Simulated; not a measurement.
Relaxed structures of C2H4BN, singlet (PBE0-D4/def2-TZVP; forces vanish, vibrations not checked; lower isomers may exist, and structures with a doubtful reference or unclear bonds are left out; Å). Basis: def2-TZVPP; cores frozen in the correlated methods.

Question: Rank them by CCSD(T) energy, lowest first, and give each one's height above the lowest. Links in brackets join atoms within 1.22 times the sum of their covalent radii (1.1 for two metals). (Judge from chemistry; the value comes from the calculation.)
A.
C₂H₄BN ([CH2][C]1[BH][NH]1)
```
8
angstrom
C -0.7261 1.2565 -0.1645
C 0.0396 0.1790 -0.1156
B 1.1283 -0.8536 -0.2977
N 0.0474 -1.0775 0.5121
H -0.4322 2.0976 -0.7776
H -1.6519 1.3312 0.3949
H 2.1290 -1.3363 -0.7001
H -0.5341 -1.5970 1.1485
```
B.
C₂H₄BN ([NH2][C]1[BH][CH]1)
```
8
angstrom
C -0.0158 -1.1064 0.5673
C 0.0090 0.1035 -0.0579
B 1.1200 -0.8450 -0.2967
N -0.6901 1.2304 -0.1746
H -0.3636 1.9759 -0.7605
H -1.5566 1.3660 0.3159
H 2.1454 -1.1413 -0.8088
H -0.6410 -1.6632 1.2508
```
C.
C₂H₄BN ([CH3][C]1[B][NH]1)
```
8
angstrom
C -0.6978 1.1413 -0.3996
C 0.2191 0.0379 -0.1148
B 1.4857 -0.9509 -0.0866
N 0.1431 -0.9938 0.6262
H -0.1959 2.0819 -0.1546
H -1.6514 1.0800 0.1321
H -0.8761 1.1739 -1.4784
H -0.5667 -1.3757 1.2479
```
D.
C₂H₄BN ([CH3][C]1[BH][N]1)
```
8
angstrom
C -0.5453 1.3519 -0.0985
C 0.1785 0.0739 -0.1482
B 1.1379 -0.9826 -0.3757
N -0.1089 -1.1181 0.3018
H -0.7169 1.7143 -1.1152
H -1.4982 1.2510 0.4242
H 2.1045 -1.5621 -0.7276
H 0.0728 2.1037 0.3983
```

Answer: Computed: D (0.0 kJ/mol), B (27.7 kJ/mol), A (47.9 kJ/mol), C (245.6 kJ/mol). Heights count from the lowest.

No T1 diagnostic of these runs exceeds 0.015. The restricted Hartree–Fock reference is unstable towards an unrestricted one at one or more of these structures.

For scale, one of the runs: CCSD(T)/def2-TZVPP, 180 basis functions, launched by `dft run in.yaml --threads 2 --pin off --events-out ev --progress --plain --max-ram 4352MiB`. The run took 24 s on 2 CPU threads of a Oxide Virtual Turin-like (shared host), with 1.8 GiB of host memory at its peak.
